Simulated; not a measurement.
One change: `SCBCl` becomes `NCBCl`.

PBE0-D4/def2-TZVP geometries, multiplicity 1. Each molecule was computed in one conformer, which needn't be the lowest.

```
                                        property  `SCBCl`
               LUMO energy (PBE/def2-TZVPP) / eV    -2.60
  size of the dipole moment (PBE/def2-TZVPP) / D     1.44
size of the dipole moment (B3LYP/def2-TZVPP) / D     1.37
             HOMO–LUMO gap (PBE/def2-TZVPP) / eV     3.11
              HOMO energy (PBE0/def2-TZVPP) / eV    -6.98
               HOMO energy (PBE/def2-TZVPP) / eV    -5.71
```

Give the same properties after the change, and the shifts. (An estimate is asked.)

The calculation gave: 
| property | `NCBCl` | shift |
| --- | --- | --- |
| LUMO energy (PBE/def2-TZVPP) / eV | -2.13 | 0.47 |
| size of the dipole moment (PBE/def2-TZVPP) / D | 1.73 | 0.29 |
| size of the dipole moment (B3LYP/def2-TZVPP) / D | 1.76 | 0.39 |
| HOMO–LUMO gap (PBE/def2-TZVPP) / eV | 3.39 | 0.28 |
| HOMO energy (PBE0/def2-TZVPP) / eV | -7.00 | -0.02 |
| HOMO energy (PBE/def2-TZVPP) / eV | -5.52 | 0.19 |

The zero-point energy changes by 47.4 kJ/mol with +3 modes. Dipoles are sizes alone; their direction can turn.

B3LYP here is the variant with VWN-RPA as its local correlation; programs differ in this.

Positive LUMOs are unbound, so they and the gaps depend on the basis.

Wall times of runs on species here (8 to 9 atoms): PBE0-D4/def2-TZVPP single point (2 runs), 2.6 to 5 s each; PBE0-D4/def2-TZVP relaxation (2 runs), 25 s to 2 min each; PBE0-D4/def2-TZVP vibrational analysis (2 runs), 1.7 to 2.8 min each. They ran on 2 threads of Arm Neoverse V2 or Intel Xeon Platinum 8259CL. The hosts were shared, and the program was a development build.
